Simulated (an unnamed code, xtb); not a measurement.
Two structures of C4H7Al

We compare a, a singlet given by its coordinates, with b, `CC1=[CH][AlH][CH2]1`, a singlet. Both are isolated molecules in the gas phase, relaxed with PBE-D3(BJ)/def2-SVP.

a (Å):

```xyz
12

C     1.1703    0.7280    2.0013
C    -0.0934    1.0524    2.4956
C    -1.2000    0.0706    2.3825
C     1.3931   -0.5953    1.3682
Al   -0.3539    0.0064    0.5474
H     1.9352    1.5187    1.9231
H    -0.3005    2.0928    2.7976
H    -2.2045    0.4747    2.5898
H    -1.0428   -0.9061    2.8804
H    -0.6421    0.8741   -0.7588
H     2.3400   -0.6923    0.8121
H     1.2004   -1.4822    2.0029
```

Close contacts (Å): C1–C2 1.40, C1–C4 1.48, C1–Al5 2.23, C2–C3 1.48, C2–Al5 2.23, C3–Al5 2.02, C4–Al5 2.02, C1–H6 1.10, C2–H7 1.10, C3–H8 1.10, C3–H9 1.11, C4–H11 1.10, C4–H12 1.11, Al5–H10 1.59.

b (Å):

```yaml
atoms:
  - { symbol: C, position_ang: [0.2276, 1.5851, 2.8175] }
  - { symbol: C, position_ang: [0.0235, 0.4413, 1.8622] }
  - { symbol: C, position_ang: [-1.1696, 0.0323, 1.3125] }
  - { symbol: C, position_ang: [1.2283, -0.4011, 1.4098] }
  - { symbol: Al, position_ang: [-0.1935, -1.3468, 0.3894] }
  - { symbol: H, position_ang: [0.9448, 2.3196, 2.3909] }
  - { symbol: H, position_ang: [-0.7168, 2.1088, 3.0629] }
  - { symbol: H, position_ang: [0.6916, 1.2212, 3.7600] }
  - { symbol: H, position_ang: [-2.1228, 0.5359, 1.5393] }
  - { symbol: H, position_ang: [-0.4030, -2.5707, -0.6275] }
  - { symbol: H, position_ang: [1.9981, 0.2027, 0.8805] }
  - { symbol: H, position_ang: [1.7444, -0.9011, 2.2588] }
```

Q: Estimate E(b) − E(a) at the level CCSD(T)/def2-SVP + ΔMP2/def2-TZVPP.

A: Calculated at CCSD(T)/def2-SVP + ΔMP2/def2-TZVPP: E(b) − E(a) = +8.3 kcal/mol, so structure a lies lower.

How the difference moves with the method:

```json
{"level": "PBE-D3(BJ)/def2-SVP", "geometry": "PBE-D3(BJ)/def2-SVP", "E(b) − E(a) (kcal/mol)": "+11.9", "departure from the last row (kcal/mol)": "+3.5", "job, with rough time for the two": "optimisation, 57 s"}
{"level": "HF/def2-SVP", "geometry": "PBE-D3(BJ)/def2-SVP", "E(b) − E(a) (kcal/mol)": "+1.0", "departure from the last row (kcal/mol)": "−7.3", "job, with rough time for the two": "part of the CCSD(T) run"}
{"level": "MP2/def2-SVP", "geometry": "PBE-D3(BJ)/def2-SVP", "E(b) − E(a) (kcal/mol)": "+8.9", "departure from the last row (kcal/mol)": "+0.6", "job, with rough time for the two": "part of the CCSD(T) run"}
{"level": "CCSD(T)/def2-SVP", "geometry": "PBE-D3(BJ)/def2-SVP", "E(b) − E(a) (kcal/mol)": "+7.4", "departure from the last row (kcal/mol)": "−0.9", "job, with rough time for the two": "single point"}
{"level": "CCSD(T)/def2-SVP + ΔMP2/def2-TZVPP", "geometry": "PBE-D3(BJ)/def2-SVP", "E(b) − E(a) (kcal/mol)": "+8.3", "departure from the last row (kcal/mol)": "", "job, with rough time for the two": "single point, 25 s"}
```

The levels shown agree on the order. The largest departure from CCSD(T)/def2-SVP + ΔMP2/def2-TZVPP is that of HF/def2-SVP, 7.3 kcal/mol. Levels run at GFN2-xTB geometries aren't shown. The last row adds to CCSD(T) the change of the MP2 difference between the two basis sets, here +0.9 kcal/mol.

With harmonic frequencies from PBE-D3(BJ)/def2-SVP (ideal gas, rigid rotor, one conformer each, 298.15 K, 1 atm): on the last row, ΔE + ΔZPE = +7.5, ΔH = +8.0, ΔG = +6.6 kcal/mol.

The correlated steps freeze 9 core orbitals. Programs: unnamed code; the last row on 2 threads of Arm Neoverse V2 on a shared host.

Hardware: 14 timed runs behind this (inputs of 12 atoms), on 2 threads of Arm Neoverse V2. The machines were shared, so the times are rough. The unnamed code was a development build.
